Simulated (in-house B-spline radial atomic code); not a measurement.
**Functionals against ionisation energies along an isoelectronic series: Fr to Th³⁺**

Ionisation energies as differences of self-consistent total energies from a B-spline radial code for spherical atoms: all electrons, radial basis limit, scalar-relativistic (one-electron X2C), spin-polarised at highest spin, spherical densities; exact exchange is averaged over the determinants of each configuration. No spin-orbit coupling, Breit or QED terms. NIST's values run from ground level to ground level, so in open shells the differences also hold multiplet and fine-structure energies that spherical high-spin averages miss. Columns give computed minus NIST, in eV; a star marks a semi-empirical value. Species are left out where the tabulated value is theory, is uncertain by more than 0.12 eV, or (13 ions, such as In⁴⁺, Te⁴⁺ and Bi⁴⁺) lies off its series for all methods alike, which flatters the means a little.

```json
{"species": "Fr", "shell": "7s", "NIST (eV)": "4.07", "LDA VWN5": "+0.20", "LDA exchange-only": "-0.33", "HSE06": "-0.01", "BHandHLYP": "-0.11", "r2SCAN0": "-0.12"}
{"species": "Ra⁺", "shell": "7s", "NIST (eV)": "10.15", "LDA VWN5": "+0.31", "LDA exchange-only": "-0.37", "HSE06": "+0.01", "BHandHLYP": "-0.09", "r2SCAN0": "-0.17"}
{"species": "Ac²⁺", "shell": "7s", "NIST (eV)": "17.44 ± 0.006*", "LDA VWN5": "?", "LDA exchange-only": "?", "HSE06": "?", "BHandHLYP": "?", "r2SCAN0": "?"}
{"species": "Th³⁺", "shell": "5f", "NIST (eV)": "28.65 ± 0.03", "LDA VWN5": "+0.89", "LDA exchange-only": "-0.73", "HSE06": "+0.23", "BHandHLYP": "-0.31", "r2SCAN0": "-0.14"}
```

(1) What are the differences for Ac²⁺ ([Rn] 7s1)?

(2) How do the methods rank, and which species is hardest?

## Answers

(1) LDA VWN5 +0.45; LDA exchange-only -0.33; HSE06 +0.07; BHandHLYP -0.02; r2SCAN0 -0.18 eV.

(2) Mean absolute (signed) differences: HSE06 0.08 (+0.08) eV; BHandHLYP 0.13 (-0.13) eV; r2SCAN0 0.15 (-0.15) eV; LDA exchange-only 0.44 (-0.44) eV; LDA VWN5 0.46 (+0.46) eV. For Th³⁺, which loses a 5f electron, the nearest method is off by -0.14 eV, the largest such miss.

Time and hardware: 20 timed runs behind this took 0.34 to 6.2 s of wall time each (median 1.2 s), on one thread (processor not recorded).
